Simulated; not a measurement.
Species: the indium ion In+. Configuration: [Kr] 4d8 5s2 5d2 (not the ground configuration). Calculated with a radial shooting solver on a logarithmic mesh with Libxc functionals: scalar-relativistic Kohn-Sham, OLYP, spin-polarised, spherical densities, point nucleus; open shells are filled with parallel spins first (spin-orbit coupling, left out, can overturn this in heavy ions).

Normalised radial functions P(r) = r R(r), r in bohr:

r,5d up
0.001392,0.0000
0.002178,0.0000
0.003437,0.0000
0.005379,0.0001
0.008487,0.0002
0.01328,0.0006
0.02096,0.0021
0.0328,0.0067
0.05134,0.0191
0.08101,0.0476
0.1268,0.0933
0.2,0.1266
0.3131,0.0729
0.494,-0.0949
0.7732,-0.2150
1.22,-0.0833
1.909,0.2422
3.013,0.5167
4.715,0.4664
7.439,0.1708
11.64,0.0244

5d up: eigenvalue -5.823 eV, 2 radial nodes at r = 0.391, 1.39 bohr, <r> = 4.15 bohr, 90 % of the charge inside 6.15 bohr.

Cost: the calculation behind this took 0.29 s on one thread (processor not recorded).
